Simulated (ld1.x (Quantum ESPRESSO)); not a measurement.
**PBE TM dataset for Ni (Z = 28), scalar-relativistic all-electron reference.**

| Property | Result |
| --- | --- |
| Element | Ni |
| Generator | ld1.x (Quantum ESPRESSO) 7.5 |
| Type | norm-conserving Troullier–Martins (Kleinman–Bylander form) |
| Functional | PBE |
| Relativity | scalar-relativistic |
| Frozen core | [Ar] |
| Valence charge | 10 |
| Reference configuration | 3d8 4s2 4p0 |
| Partial waves | 4s (bound): rc 1.80 bohr; 4p (bound, empty): rc 3.55 bohr; 3d (bound): rc 1.30 bohr |
| Local potential | all-electron potential smoothed inside 3.05 bohr (lloc = -1) |
| Core correction | none |

Calculated quality:

```json
{"Cutoffs needed": "140 Ry and 260 Ry (the cutoffs (Ry, on a coarse ladder) from which the occupation-weighted sum of valence levels, in a spherical-Bessel basis at the reference potential, stays within 10 and 1 mRy of its value at 400 Ry)", "Ghost test": "no extra level below or beside the all-electron valence levels (s, p, d, f tested) (spherical-Bessel basis up to 400 Ry, 20 bohr box)", "Largest excitation error": "-359 meV (all-electron minus pseudo) for 3d7 4s2 4p1, out of 7 test configurations"}
```

Generation and tests took about 1.2 s on one core of a shared server CPU.
